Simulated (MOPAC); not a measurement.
MOPAC input (AM1):

```
AM1 FORCE THERMO(298,298) PRECISE LET CHARGE=-1 GEO-OK AUX(PRECISION=9) THREADS=1
H3Si2

Si   -0.92180727 1   -0.19345984 1    0.00540085 1
Si    0.97483524 1    0.03397457 1    0.00400451 1
H    -2.35783004 1   -0.36653206 1    0.00650779 1
H     1.96906700 1   -1.04159008 1    0.07131288 1
H     1.68647531 1    1.31417467 1   -0.06456412 1
```

Output:

```
 *******************************************************************************
 **                                                                           **
 **                              MOPAC v23.2.5                                **
 **                                                                           **
 *******************************************************************************
 ** MOPAC's Digital Object Identifier: https://doi.org/10.5281/zenodo.6511958 **
 **                                                                           **
 ** Please cite the open-source release paper for use of this MOPAC version:  **
 ** J. E. Moussa and J. J. P. Stewart (2026)                                  **
 ** MOPAC: An open-source semiempirical molecular orbital program             **
 ** J. Open Source Softw., 11(119), 8025, https://doi.org/10.21105/joss.08025 **
 *******************************************************************************

                              AM1 CALCULATION RESULTS

 *******************************************************************************
 *  AM1        - The AM1 Hamiltonian to be used
 *  GEO-OK     - OVERRIDE INTERATOMIC DISTANCE AND OTHER SAFETY CHECKS
 *
 *
 *
 *                 CHARGE ON SYSTEM = -1
 *
 *
 *
 *  LET        - OVERRIDE SOME SAFETY CHECKS
 *  PRECISE    - TIGHTER CRITERIA TO BE USED
 *  FORCE      - FORCE CALCULATION SPECIFIED
 *  AUX        - OUTPUT AUXILIARY INFORMATION
 *  THERMO     - THERMODYNAMIC QUANTITIES TO BE CALCULATED
 *******************************************************************************
AM1 FORCE THERMO(298,298) PRECISE LET CHARGE=-1 GEO-OK AUX(PRECISION=9) THREADS=1
 H3Si2

   ATOM   CHEMICAL          X               Y               Z
  NUMBER   SYMBOL      (ANGSTROMS)     (ANGSTROMS)     (ANGSTROMS)

     1      Si         -0.92180727  *  -0.19345984  *   0.00540085  *
     2      Si          0.97483524  *   0.03397457  *   0.00400451  *
     3       H         -2.35783004  *  -0.36653206  *   0.00650779  *
     4       H          1.96906700  *  -1.04159008  *   0.07131288  *
     5       H          1.68647531  *   1.31417467  *  -0.06456412  *

          CARTESIAN COORDINATES

    NO.       ATOM           X           Y           Z

     1        Si         -0.9218     -0.1935      0.0054
     2        Si          0.9748      0.0340      0.0040
     3         H         -2.3578     -0.3665      0.0065
     4         H          1.9691     -1.0416      0.0713
     5         H          1.6865      1.3142     -0.0646

  H: (AM1): M.J.S. DEWAR ET AL, J. AM. CHEM. SOC. 107 3902-3909 (1985)
 Si: (AM1): M.J.S.DEWAR, C. JIE, ORGANOMETALLICS, 6, 1486-1490 (1987).

           Empirical Formula: H3 Si2  =     5 atoms

      MOLECULAR POINT GROUP   :   C2v

[...]
 TRANSITION DIPOLE   0.5742         Si2 -- H 4         +46.5% ( 96.8%)      6.6%
 TRAVEL (Ang.)       0.4554         Si1 -- Si2          +6.8% ( 37.1%)      0.0%
 REDUCED MASS        0.7325         Si1 -- H 3          +0.2% (  6.8%)      0.0%
 EFFECTIVE MASS      4.8195
 FORCE CONSTANT      0.0850

 VIBRATION          5    2B1         ATOM PAIR     ENERGY CONTRIBUTION    RADIAL
 FREQUENCY           516.78         Si2 -- H 5         +38.4% ( 46.7%)      0.0%
 TRANSITION DIPOLE   0.2376         Si2 -- H 4         +38.3% ( 46.7%)      0.0%
 TRAVEL (Ang.)       0.5404         Si1 -- H 3         +22.0% ( 35.4%)      0.0%
 REDUCED MASS        0.4468         Si1 -- Si2          +1.2% (  8.4%)      0.0%
 EFFECTIVE MASS      1.7672
 FORCE CONSTANT      0.0703

 VIBRATION          6    2A1         ATOM PAIR     ENERGY CONTRIBUTION    RADIAL
 FREQUENCY           770.60         Si2 -- H 4         +49.3% ( 57.9%)      1.6%
 TRANSITION DIPOLE   0.3718         Si2 -- H 5         +49.3% ( 57.9%)      1.6%
 TRAVEL (Ang.)       0.4198         Si1 -- Si2          +1.3% (  9.4%)    100.0%
 REDUCED MASS        0.4965
 EFFECTIVE MASS      1.4325
 FORCE CONSTANT      0.1737

 VIBRATION          7    3B2         ATOM PAIR     ENERGY CONTRIBUTION    RADIAL
 FREQUENCY          2207.17         Si2 -- H 5         +49.9% ( 71.5%)     98.3%
 TRANSITION DIPOLE   0.4326         Si2 -- H 4         +49.9% ( 71.5%)     98.3%
 TRAVEL (Ang.)       0.2438         Si1 -- Si2          +0.2% (  4.6%)      0.0%
 REDUCED MASS        0.5141
 EFFECTIVE MASS      1.4205
 FORCE CONSTANT      1.4755

 VIBRATION          8    3A1         ATOM PAIR     ENERGY CONTRIBUTION    RADIAL
 FREQUENCY          2235.79         Si2 -- H 4         +49.9% ( 69.9%)     98.6%
 TRANSITION DIPOLE   0.5711         Si2 -- H 5         +49.9% ( 69.9%)     98.6%
 TRAVEL (Ang.)       0.2468
 REDUCED MASS        0.4950
 EFFECTIVE MASS      1.2092
 FORCE CONSTANT      1.4579

 VIBRATION          9    4A1         ATOM PAIR     ENERGY CONTRIBUTION    RADIAL
 FREQUENCY          2310.42         Si1 -- H 3         +99.8% (100.0%)    100.0%
 TRANSITION DIPOLE   0.2308         Si1 -- Si2          +0.2% (  4.1%)    100.0%
 TRAVEL (Ang.)       0.1733
 REDUCED MASS        0.9720
 EFFECTIVE MASS      1.3316
 FORCE CONSTANT      3.0571

      SYMMETRY NUMBER FOR POINT-GROUP C2v =  2

          SYSTEM IS A GROUND STATE

 H3Si2

          MOLECULE IS NOT LINEAR

          THERE ARE  9 GENUINE VIBRATIONS IN THIS SYSTEM
          THIS THERMODYNAMICS CALCULATION IS LIMITED TO
          MOLECULES WHICH HAVE NO INTERNAL ROTATIONS

                    CALCULATED THERMODYNAMIC PROPERTIES
                                          *
   TEMP. (K)   PARTITION FUNCTION   H.O.F.    ENTHALPY  HEAT CAPACITY ENTROPY
                                   KCAL/MOL   CAL/MOLE    CAL/K/MOL  CAL/K/MOL

 298.00  VIB.     0.2525D+01                  1060.8247     8.0303     5.4007
         ROT.     0.4190D+04                   888.2803     2.9808    19.5550
         INT.     0.1058D+05                  1949.1050    11.0111    24.9557
         TRA.     0.4403D+27                  1480.4672     4.9680    38.1528
         TOT.                       34.598    3429.5722    15.9791    63.1085

   *: NOTE: HEATS OF FORMATION ARE RELATIVE TO THE
            ELEMENTS IN THEIR STANDARD STATE AT 298K
              (=  Standard Enthalpy of Formation).

            Hvib:  Zero-point energy is not included.
                   frequencies of less than zero cm-1 are not included.
            Hrot = (3/2)RT
            Htra = (3/2)RT + pV = (5/2)RT

            Heat capacity is Cp, not Cv

          For more information, see: HTTP://OpenMOPAC.net/Manual/thermochemistry.html

           FORCE CONSTANT IN CARTESIAN COORDINATES (Millidynes/A)

    ATOM   CHEMICAL       X               Y               Z
   NUMBER   SYMBOL  FORCE CONSTANT  FORCE CONSTANT  FORCE CONSTANT

      1      Si        4.363260        0.213357        0.261169
      2      Si        3.363749        3.853826        0.483014
      3       H        3.063897        0.031599        0.092540
      4       H        1.089828        1.968131        0.064231
      5       H        1.089597        1.968361        0.064231

 **********************
 *                    *
 * JOB ENDED NORMALLY *
 *                    *
 **********************

 == MOPAC DONE ==
```

The dipole moment of an ion depends on the origin.
